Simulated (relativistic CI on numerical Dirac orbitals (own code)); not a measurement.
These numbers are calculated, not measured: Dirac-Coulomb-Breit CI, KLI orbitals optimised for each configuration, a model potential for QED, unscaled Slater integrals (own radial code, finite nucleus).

Configurations in the expansion (outside the closed core [Ne]): 3s2, 3s 3p, 3p2, 3s 3d, 3d2, 3p 3d, 3p 4s, 3s 4s, 3d 4s, 3s 4p, 3s 4d, 3s 4f, 3s 5s, 3s 5p, 4s2, 3s 5d, 3s 5f, 3s 5g, 3s 6s, 3s 6p, 3s 6d. Levels of other configurations are missing.

At this charge energies of transitions that change n are usually good to better than 1 %, and those within a shell (Δn = 0) to a few per cent.

Outline of the computed level scheme of Cn CI. Lowest level of each configuration: 3s2 1S_0 at 0.0 eV; 3s 3p 3P°_0 at 269.0 eV; 3p2 3P_0 at 639.5 eV; 3s 3d 3D_1 at 3685.7 eV; 3p 3d 3F°_2 at 3969.9 eV; 3d2 3F_2 at 7397.2 eV; 3s 4s 3S_1 at 9440.2 eV; 3s 4p 3P°_0 at 9578.6 eV; 3p 4s 3P°_0 at 9757.3 eV.

Some strong electric-dipole decays among the lowest 43 levels: 3s 4s 1S_0 → 3s 3p 1P°_1 (5.0e+14 s⁻¹); 3p 4s 3P°_0 → 3p2 3P_1 (4.8e+14 s⁻¹); 3s 4s 3S_1 → 3s 3p 3P°_2 (4.2e+14 s⁻¹); 3s 4p 3P°_1 → 3s2 1S_0 (3.7e+14 s⁻¹); 3p2 1S_0 → 3s 3p 1P°_1 (2.9e+14 s⁻¹); 3p 4s 3P°_1 → 3p2 1D_2 (2.5e+14 s⁻¹); 3s 3d 3D_2 → 3s 3p 3P°_1 (2.5e+14 s⁻¹); 3p 3d 3F°_3 → 3s 3d 3D_2 (2.5e+14 s⁻¹).

LS names give the leading component of a level, which can be under half, so a name can repeat, a term be missing and a line seem to break the LS rules.

The calculation behind this took 1.1 s (wall time) on one thread (processor not recorded).
